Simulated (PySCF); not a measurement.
C8H2F4N2O, SMILES Fc1cc(F)c(F)c(-c2nnco2)c1F. Atoms are numbered in the order given.

```xyz
17

F     -2.6543    -2.2429     0.7521
C     -1.9919    -1.1490     0.3830
C     -2.6868     0.0018     0.0275
C     -1.9688     1.1323    -0.3465
F     -2.6065     2.2470    -0.6986
C     -0.5736     1.1171    -0.3687
F      0.0686     2.2153    -0.7556
C      0.1405    -0.0404    -0.0083
C      1.6006    -0.0763    -0.0318
N      2.3839    -1.0987    -0.2106
N      3.6799    -0.6214    -0.1378
C      3.5873     0.6490     0.0777
O      2.3065     1.0730     0.1585
C     -0.5955    -1.1796     0.3696
F      0.0172    -2.2939     0.7377
H     -3.7769     0.0170     0.0413
H      4.3825     1.3816     0.1942
```
Charge 0, spin multiplicity 1.

Geometry optimised at B3LYP-D3(BJ)/def2-SVP. This is a generated structure with no PubChem entry under its InChIKey; it may be hypothetical. One conformer was computed; it need not be the lowest.

Computed with M06-2X/def2-SVP in PySCF.

Atomic charges (e):

| atom | meta-Löwdin | Mulliken | IAO |
|---|---|---|---|
| F1 | -0.24 | -0.20 | -0.24 |
| C2 | 0.26 | 0.24 | 0.27 |
| C3 | -0.15 | -0.14 | -0.20 |
| C4 | 0.26 | 0.25 | 0.26 |
| F5 | -0.24 | -0.20 | -0.24 |
| C6 | 0.26 | 0.27 | 0.27 |
| F7 | -0.23 | -0.18 | -0.24 |
| C8 | -0.07 | -0.18 | -0.09 |
| C9 | 0.27 | 0.15 | 0.28 |
| N10 | -0.18 | -0.11 | -0.19 |
| N11 | -0.18 | -0.12 | -0.20 |
| C12 | 0.18 | 0.21 | 0.16 |
| O13 | -0.25 | -0.24 | -0.25 |
| C14 | 0.27 | 0.27 | 0.28 |
| F15 | -0.22 | -0.17 | -0.23 |
| H16 | 0.15 | 0.06 | 0.19 |
| H17 | 0.15 | 0.08 | 0.19 |

Task: Give the Mayer and Wiberg (Löwdin basis) orders of the bonds. (An estimate is asked for; the answer gives what the named calculation found.)

Result: 
```
bond     Mayer  Wiberg
-------  -----  ------
F1–C2     1.08    1.28
C2–C3     1.34    1.43
C3–C4     1.34    1.42
C4–F5     1.08    1.28
C4–C6     1.31    1.39
C6–F7     1.14    1.29
C6–C8     1.31    1.35
C8–C9     1.01    1.07
C9–N10    1.77    1.86
N10–N11   1.14    1.33
N11–C12   1.75    1.93
C9–O13    1.14    1.27
C12–O13   1.11    1.31
C2–C14    1.31    1.38
C8–C14    1.32    1.35
C14–F15   1.16    1.31
C3–H16    1.00    0.91
C12–H17   0.98    0.96
```
